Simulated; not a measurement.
C₃H₇NSi₂ (`[SiH3]C1=C=CN1[SiH3]`), relaxed with RKS PBE0-D4/def2-TZVP in the Gaussian-basis code of the program from a PBE-D4/def2-SVP geometry. The force threshold is 0.005 eV/Å; the program also tests the step.

The species carries charge 0 and has multiplicity 1.

Start:

```xyz
13

Si    0.562   -2.230   -0.006
C    -0.135   -0.664    0.659
C    -1.137    0.020    1.330
C    -0.574    1.256    1.741
N     0.231    0.757    0.602
Si    0.000    1.514   -1.056
H     1.028   -2.042   -1.428
H    -0.545   -3.246    0.047
H     1.739   -2.734    0.792
H    -1.045    2.253    1.663
H     0.434    2.947   -0.940
H     0.898    0.779   -2.006
H    -1.455    1.390   -1.398
```

```csv
step,energy (eV),largest force (eV/Å),largest move (Å)
1,-20454.2085,0.824,0.000
2,-20454.2671,0.431,0.039
3,-20454.2774,0.182,0.031
4,-20454.2784,0.101,0.014
5,-20454.2785,0.095,0.020
6,-20454.2793,0.056,0.011
7,-20454.2797,0.041,0.022
8,-20454.2800,0.036,0.020
9,-20454.2801,0.014,0.004
10,-20454.2801,0.010,0.007
11,-20454.2801,0.012,0.005
12,-20454.2801,0.015,0.006
13,-20454.2802,0.015,0.007
14,-20454.2802,0.005,0.006
15,-20454.2802,0.010,0.009
16,-20454.2802,0.003,0.007
```

End:

```xyz
13

Si    0.557   -2.221   -0.011
C    -0.150   -0.660    0.608
C    -1.113    0.028    1.272
C    -0.576    1.240    1.713
N     0.252    0.751    0.590
Si    0.001    1.504   -1.024
H     1.019   -2.065   -1.415
H    -0.530   -3.227    0.068
H     1.717   -2.667    0.805
H    -1.039    2.220    1.636
H     0.443    2.916   -0.912
H     0.862    0.781   -1.989
H    -1.442    1.402   -1.342
```

It took 47 s on 4 threads of a server CPU on a shared host, with 0.82 GiB of host memory at the peak.

Hardware used for the timed run behind this: 4 threads of Intel Xeon 6975P-C. The machine was shared, and the program was a development build.
